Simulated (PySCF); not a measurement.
Isomers of C6H4ClF3, one GFN2-xTB conformer each. Single-point energies are computed at PBE0/pcSseg-1 (PySCF, gas phase, no added dispersion term), electronic only.

```tsv
SMILES	GFN2-xTB relative energy (kJ/mol)
C#CC(=C)[C@@H](Cl)C(F)(F)F	0.0
FC(F)=C(F)C#CCCCl	7.3
```

Conformers: `[CH:1]#[C:2][C:3](=[CH2:4])[C@@H:5]([Cl:6])[C:7]([F:8])([F:9])[F:10]` with C2–C3–C5–Cl6 -64°; `[F:1][C:2]([F:3])=[C:4]([F:5])[C:6]#[C:7][CH2:8][CH2:9][Cl:10]` with C7–C8–C9–Cl10 180°.

Task: What does PBE0/pcSseg-1 give for the same structures?

Result: 
```
                    SMILES  PBE0/pcSseg-1 E (Eh)  PBE0/pcSseg-1 (kJ/mol)  GFN2-xTB (kJ/mol)  point group
C#CC(=C)[C@@H](Cl)C(F)(F)F            -989.91141                     0.0                0.0           C1
         FC(F)=C(F)C#CCCCl            -989.88923                    58.2                7.3           C1
```

Both levels put the same isomer lowest. 

Task: Which frontier levels, dipoles and rotational constants go with these structures?

Result: 
| SMILES | HOMO (eV, PBE0/pcSseg-1) | LUMO (eV) | dipole (D) | A, B, C (MHz) |
| --- | --- | --- | --- | --- |
| C#CC(=C)[C@@H](Cl)C(F)(F)F | -7.68 | -1.61 | 2.49 | 1362, 1022, 889.0 |
| FC(F)=C(F)C#CCCCl | -7.18 | -0.97 | 0.52 | 3604, 306.5, 284.6 |

Time and hardware: of two timed runs behind this (PBE0/pcSseg-1 NMR shielding; inputs of 14 atoms), the shorter took 37 s of wall time and the longer 42 s, on one thread of Arm Neoverse V1. The hosts were shared with other jobs, which can slow a run.
